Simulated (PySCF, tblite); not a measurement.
**silicon tetrafluoride and formaldehyde**

A gas-phase complex of silicon tetrafluoride and formaldehyde; neutral, singlet. The structure comes from a short search (6 tight-binding starts) and was relaxed by PBE0-D3(BJ)/def2-SVPD; another way of binding may lie lower. Frequencies by PBE0-D3(BJ)/def2-SVPD show no clear imaginary mode.

Parts: 1 = silicon tetrafluoride (F[Si](F)(F)F), atoms 1–5; 2 = formaldehyde (C=O), atoms 6–9.

```xyz
9

F     0.515    1.028   -1.262
Si    0.569    0.063    0.014
F     1.196    0.709    1.349
F     0.936   -1.474   -0.243
F    -0.989   -0.028    0.421
C     3.679    0.675    0.038
O     2.779    0.191   -0.604
H     3.503    1.096    1.048
H     4.706    0.708   -0.376
```
(Å; atoms numbered from 1)

| contact | kind (by geometry) | distance (Å) | angle (°) |
| --- | --- | --- | --- |
| Si2···O7 | short tetrel bond | 2.299 | 179 |

Deforming the relaxed parts to their shape here costs 7.7 kcal/mol, which the interaction energies leave out.

Interaction energies are complex less parts, with the parts frozen as they stand in it; counterpoise-corrected, in kcal/mol (PySCF).

Task: Give the interaction energy at each level run.

Result: 
```csv
level,interaction,superposition error removed
wB97M-D3(BJ)/def2-SVPD,-12.12,-2.31
PBE0-D3(BJ)/def2-SVPD,-12.13,-2.41
```

Task: What holds them together? Decompose the wB97M-D3(BJ)/def2-SVPD energy: frozen parts, their antisymmetrised product, then relaxation.

Result: electrostatic -28.7, Pauli repulsion +33.8, orbital relaxation -17.6, dispersion correction -2.0 kcal/mol, which sum to the value before the counterpoise correction; the Pauli term holds the exchange-correlation of the frozen density too. Of the attraction, 60 % is electrostatic, 36 % is orbital relaxation, 4 % is dispersion correction.

The parts were also relaxed and run alone, at the levels used for the complex: shieldings by PBE0/pcSseg-2; core levels by delta-SCF with SCAN, pcX-2 on the ionised atom and pcseg-1 elsewhere, spin-free X2C (2p3/2 is the spin-free 2p value less a third of a first-order spin-orbit splitting).

Task: What does binding change?

Result: 
```csv
property,alone,in the complex,change
F5–Si2 bond (Å),1.591,1.613,+0.021
shielding of Si2 (ppm),450.0,465.5,+15.4
shielding of O7 (ppm),-448.9,-358.5,+90.4
shielding of F5 (ppm),340.9,333.5,-7.4
F1 1s core level (eV),694.46,693.30,-1.16
Si2 2p3/2 core level (eV),112.04,110.95,-1.09
O7 1s core level (eV),539.29,540.55,+1.27
```

The 5 runs behind this took 17 min in all, one thread each of Arm Neoverse V1 on a shared host, launched as `OMP_NUM_THREADS=1 python cluster_run.py task.json out`.
